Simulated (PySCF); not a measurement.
TDDFT excited states: C4H12Si3

Species: C4H12Si3.
Cartesian coordinates in Å at the GFN2-xTB level; atoms count from 1:
```xyz
19
C4H12Si3 angstrom
C      4.3521    0.3595   -1.0023
C      3.3370    0.2938   -0.3612
Si     1.7638    0.1668    0.6113
C      0.5800   -0.9801   -0.3352
Si    -1.0334   -1.4158    0.5649
C     -1.9897    0.1617    1.0186
Si    -2.4332    1.3059   -0.4279
H      5.2423    0.4217   -1.5610
H      2.0980   -0.3922    1.9290
H      1.2077    1.5201    0.7462
H      0.3378   -0.5206   -1.2940
H      1.1040   -1.9068   -0.5708
H     -1.8679   -2.2707   -0.2938
H     -0.7229   -2.1654    1.7941
H     -2.9093   -0.1320    1.5253
H     -1.4129    0.7285    1.7502
H     -1.2184    1.8413   -1.0484
H     -3.2015    0.5650   -1.4319
H     -3.2434    2.4284    0.0591
```

Computed with PySCF 2.14.0, density-fitted response routines, TDDFT B3LYP/def2-SVPD, vertical, gas phase, core orbitals frozen in the response.

```
state  E (eV)  λ (nm)       f  |μ| (D)  main configurations (H = HOMO, L = LUMO)
   S1    6.14   201.9  0.0001     0.07                  H-1→L (50%), H→L+1 (30%)
   S2    6.30   196.9   0.016     0.81   H→L (46%), H-1→L+1 (29%), H-1→L+2 (10%)
   S3    6.30   196.7  0.0013     0.23     H→L+1 (42%), H-1→L (32%), H→L+2 (12%)
   S4    7.21   172.1   0.021     0.88       H→L+2 (52%), H→L (17%), H→L+1 (13%)
   S5    7.32   169.4   0.128     2.15        H→L+3 (50%), H→L+2 (17%), H→L (9%)
   S6    7.40   167.6  0.0014     0.23              H-1→L+2 (58%), H-1→L+1 (15%)
   S7    7.43   166.9  0.0010     0.19                               H-2→L (76%)
   S8    7.49   165.6   0.022     0.89                             H-1→L+3 (71%)
```

Triplets (Tamm–Dancoff): T1 5.09 eV, H→L (37%), H-1→L+1 (31%), H-1→L+2 (9%); T2 5.52 eV, H-1→L+1 (39%), H→L (31%), H-1→L+2 (9%); T3 5.52 eV, H-1→L (37%), H→L+1 (32%).

The lowest singlet lies at 6.14 eV (202 nm, ultraviolet) and is dark (f under 0.0005); its leading configuration is HOMO-1→LUMO (50%). The most intense listed level is S5 at 7.32 eV (169 nm, f = 0.128), 1.18 eV above S1. S2/S3 lie within about 0.01 eV of each other. Löwdin shares by element: HOMO carbon 80% or more, silicon 6% or more; LUMO carbon 47% or more, silicon 18% or more (atoms not listed hold the other 35%). The listed states span 1.35 eV, and the widest gap between neighbours is 0.90 eV (S3 to S4). The oscillator strengths of these states sum to 0.191; summed over the whole spectrum of an exact calculation they would give the number of electrons, 78 (Thomas–Reiche–Kuhn). Of the 8 states listed, 4 reach f = 0.01 and 1 stays under 0.0005. Singlets were solved by full linear response, triplets in the Tamm–Dancoff approximation.

On Arm Neoverse V1, one thread, no GPU (shared host), this took 76 s of wall time (with the writing of density and orbital grids) and 1.1 GiB of memory at its peak.

One conformer stands for the species.
